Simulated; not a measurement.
Coupled-cluster diagnostics for Rh(CCH)(CO)4 (C₆HO₄Rh).

Geometry of the singlet (r2SCAN-D4/def2-SVP):

```xyz
12

Rh   -0.3400    0.1524   -0.3877
C     0.9353   -0.4185    1.0654
C     1.7078   -0.7643    1.9458
H     2.3878   -1.0686    2.7207
C    -1.5598    0.6988   -1.7780
O    -2.2826    1.0227   -2.6020
C    -1.4274   -1.3336    0.2674
O    -1.9911   -2.2198    0.7185
C     1.1650   -0.2299   -1.5746
O     2.0974   -0.4794   -2.1868
C    -0.3694    1.8457    0.5877
O    -0.3231    2.7944    1.2235
```

In the def2 sets Rh takes a core potential; there is no spin–orbit coupling. Correlated methods freeze 10 core orbitals; core or outer-core shells of Rh are correlated, in sets that lack core-valence functions.

Question: Estimate the CCSD(T) correlation energy, the shares of MP2 and (T), T1 and the reference's ⟨S²⟩ for: charge 0, singlet, own geometry in def2-SVP; and the rough time on 4 threads of Arm Neoverse N1 on a shared host.

Answer: 
```json
{"state": "charge 0, singlet, own geometry", "basis": "def2-SVP", "correlation (eV)": "-54.247", "MP2 share (%)": "98.1", "(T) share (%)": "4.8", "T1": "0.026", "⟨S²⟩ (pure)": "0.00 (0.00)", "wall time": "6 min", "remarks": "test for broken spin undecided"}
```
Customary marks for T1 are 0.02 (closed shells), 0.045 (open shells) and about 0.05 (3d metals). T1 exceeds 0.02 in 1 of 1 rows and 0.045 in 0; the higher it lies, the less the single-reference result can be trusted.
